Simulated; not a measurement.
`[SiH3]N[CH2][GeH3]` + `BNC` → `B[N](C)[GeH3]` + `CN[SiH3]` at 500 K and 1 bar (ligand exchange at a Ge–C bond).

Program: an electronic-structure code. Geometries: PBE0-D4/def2-TZVP. ΔE: electronic, gas phase. CCSD(T)/CBS adds triple-zeta CCSD(T) − MP2 to the extrapolated MP2 energy (def2 sets, frozen cores). For Ge outer-core shells are correlated without core-valence functions, which leaves a few kJ/mol of doubt a bond. Scalar relativity is left out up to krypton. Each species was taken in one conformer, which may not be the lowest.

```csv
species,CCSD(T)/CBS energy (Eh),H − E (kJ/mol),S (J/(mol·K))
`[SiH3]N[CH2][GeH3]`,-2463.35379,295.2,444.6
`BNC`,-121.18426,231.8,309.7
`B[N](C)[GeH3]`,-2198.49616,281.2,399.2
`CN[SiH3]`,-386.04948,244.7,351.8
```

H − E and S are ideal-gas, rigid-rotor, harmonic terms from PBE0-D4/def2-TZVP, for one conformer and one mirror image of each species. 1 Eh = 2625.50 kJ/mol, R = 8.31446 J/(mol·K).

Problem. By hand: ΔE, ΔH, ΔS and ΔG.

Solution. ΔE = (-2198.49616) + (-386.04948) − (-2463.35379) − (-121.18426) = -0.00759 Eh = -19.9 kJ/mol. Δ(H − E) = 281.2 + 244.7 − 295.2 − 231.8 = -1.1, so ΔH = -21.0 kJ/mol. ΔS = 399.2 + 351.8 − 444.6 − 309.7 = -3.3 J/(mol·K). ΔG = -21.0 − 500 × (-3.3)/1000 = -19.4 kJ/mol.

Problem. By hand: the equilibrium constant, and the temperature at which ΔG would vanish if ΔH and ΔS stayed fixed.

Solution. log₁₀ K = −ΔG/(RT ln 10) = 2.0. ΔG = 0 at ΔH/ΔS = 6364 K, far beyond where these terms or the molecules hold.

The number of gas molecules stays the same, so ΔS is small and ΔH decides. A doubt of 5 kJ/mol in ΔE shifts log₁₀ K by 0.5 here. Other conformers and mirror images would add mixing entropy, several J/(mol·K) or more a flexible species. Modes under 60 cm⁻¹, often nearly free rotors, make the harmonic entropy too high. These are equilibria of isolated gas molecules and say nothing of rates. Largest T1 diagnostic: 0.013 (customary marks: 0.02 for closed shells, 0.045 for open ones).

Wall times of runs on species here (9 to 13 atoms): PBE0-D4/def2-TZVP relaxation (4 runs), 4.7 to 52 s each on 2 to 4 threads, plus one NVIDIA H100 GPU for one of the runs; PBE0-D4/def2-TZVP vibrational analysis (4 runs), 28 s to 2.8 min each on 2 to 4 threads, plus one NVIDIA H100 GPU for one of the runs. They ran on various AMD EPYC and Arm Neoverse processors (where recorded). Some hosts and some GPUs were shared, so the times are rough. The program was a development build.
